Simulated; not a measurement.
Program: an electronic-structure code.

Input file:

```yaml
crystal:
  periodic: [false, false, false]
  atoms:
    - { symbol: Ge, position_ang: [-0.096191, -0.072602, -0.150167] }
    - { symbol: H, position_ang: [-0.615003, -0.623561, 1.170999] }
    - { symbol: Cl, position_ang: [2.139856, -0.293411, -0.159362] }
    - { symbol: H, position_ang: [-0.426931, 1.367539, -0.503419] }
    - { symbol: H, position_ang: [-0.415221, -1.036129, -1.304617] }
    - { symbol: O, position_ang: [0.86319, 1.597761, 1.881912] }
    - { symbol: Al, position_ang: [2.58433, 1.483374, 1.570503] }
    - { symbol: H, position_ang: [3.460094, 0.697345, 2.642701] }
    - { symbol: H, position_ang: [3.171298, 2.613018, 0.625531] }
    - { symbol: H, position_ang: [0.497879, 1.328066, 2.731218] }
basis:
  gaussian: { orbitals: def2-SVP }
hamiltonian:
  xc: r2scan
  dispersion: d4
neb:
  order_check: false
  images: 3
  f_tol: 0.03
  max_iterations: 8
  climbing: true
  final_atoms:
    - { symbol: Ge, position_ang: [0.65628665, 0.03191847, -0.329771] }
    - { symbol: H, position_ang: [-1.67631694, 0.99962948, 2.35703717] }
    - { symbol: Cl, position_ang: [2.18288073, -0.26128312, -1.84640713] }
    - { symbol: H, position_ang: [-0.43905145, 0.9035089, -0.94578043] }
    - { symbol: H, position_ang: [0.20860807, -1.35176316, 0.14696093] }
    - { symbol: O, position_ang: [1.38911862, 0.90197234, 1.00576039] }
    - { symbol: Al, position_ang: [2.85150706, 1.42005679, 1.73590227] }
    - { symbol: H, position_ang: [4.24243078, 0.8907611, 1.19404683] }
    - { symbol: H, position_ang: [2.68548589, 2.40715294, 2.96247962] }
    - { symbol: H, position_ang: [-0.93764842, 1.11944625, 2.22507035] }
  initial_path:
    images:
      - { positions_ang: [[-0.096191, -0.072602, -0.150167], [-0.615003, -0.623561, 1.170999], [2.139856, -0.293411, -0.159362], [-0.426931, 1.367539, -0.503419], [-0.415221, -1.036129, -1.304617], [0.86319, 1.597761, 1.881912], [2.58433, 1.483374, 1.570503], [3.460094, 0.697345, 2.642701], [3.171298, 2.613018, 0.625531], [0.497879, 1.328066, 2.731218]] }
      - { positions_ang: [[-0.02719621, -0.05732167, -0.08393672], [-0.35438069, -0.25102936, 1.52069048], [2.16076001, -0.22609853, -0.37864338], [-0.5180811, 1.27964087, -0.59709599], [-0.55214278, -1.18189039, -0.8914476], [0.99619102, 1.60747798, 1.22768647], [2.54402027, 1.53532277, 1.63729695], [3.30996318, 0.4626776, 2.37058757], [3.11174701, 2.7666299, 1.46302852], [0.4924203, 1.12599085, 2.23713269]] }
      - { positions_ang: [[0.04179857, -0.04204134, -0.01770643], [-0.09375839, 0.12150228, 1.87038197], [2.18166401, -0.15878607, -0.59792476], [-0.6092312, 1.19174274, -0.69077298], [-0.68906456, -1.32765179, -0.47827819], [1.12919205, 1.61719495, 0.57346093], [2.50371053, 1.58727153, 1.70409091], [3.15983235, 0.2280102, 2.09847414], [3.05219602, 2.9202418, 2.30052603], [0.4869616, 0.92391569, 1.74304738]] }
      - { positions_ang: [[0.34904261, -0.00506144, -0.17373872], [-0.88503766, 0.56056588, 2.11370957], [2.18227237, -0.21003459, -1.22216594], [-0.52414132, 1.04762582, -0.8182767], [-0.24022824, -1.33970747, -0.16565863], [1.25915533, 1.25958364, 0.78961066], [2.6776088, 1.50366416, 1.71999659], [3.70113156, 0.55938565, 1.64626048], [2.86884096, 2.66369737, 2.63150283], [-0.22534341, 1.02168097, 1.98405887]] }
      - { positions_ang: [[0.65628665, 0.03191847, -0.329771], [-1.67631694, 0.99962948, 2.35703717], [2.18288073, -0.26128312, -1.84640713], [-0.43905145, 0.9035089, -0.94578043], [0.20860807, -1.35176316, 0.14696093], [1.38911862, 0.90197234, 1.00576039], [2.85150706, 1.42005679, 1.73590227], [4.24243078, 0.8907611, 1.19404683], [2.68548589, 2.40715294, 2.96247962], [-0.93764842, 1.11944625, 2.22507035]] }
  n_images: 5
```

Launched with:

```bash
$ dft run input.yaml --threads 4 --pin off --max-ram 5120MiB --backend cpu --events-out ev --progress --plain --runs-dir out
```

What happens when this is run?

The program refused the input.

```
Error: YAML parse error: error: line 43 column 3: unknown field `n_images`, expected one of images, spring, climbing, order_check, relax_end_points, f_tol, exx_force_gate, max_iterations, max_displacement, density_extrapolation, optimiser, initial_path, freeze_fraction, magnetization_jump, magnetization_bend, levels_near_fermi, parallel_images, constraints, final_atoms
  --> <input>:43:3
   |
41 |       - { positions_ang: [[0.34904261, -0.00506144, -0.17373872], […
42 |       - { positions_ang: [[0.65628665, 0.03191847, -0.329771], [-1.…
43 |   n_images: 5
   |   ^ unknown field `n_images`, expected one of images, spring, climbing, order_check, relax_end_points, f_tol, exx_force_gate, max_iterations, max_displacement, density_extrapolation, optimiser, initial_path, freeze_fraction, magnetization_jump, magnetization_bend, levels_near_fermi, parallel_images, constraints, final_atoms
```

Run time: the r2SCAN-D4/def2-SVP path search behind this (10 atoms in its input) lasted 0.03 s of wall time on 4 threads of Arm Neoverse V1. The host was shared, so the time is rough. The program was a development build.
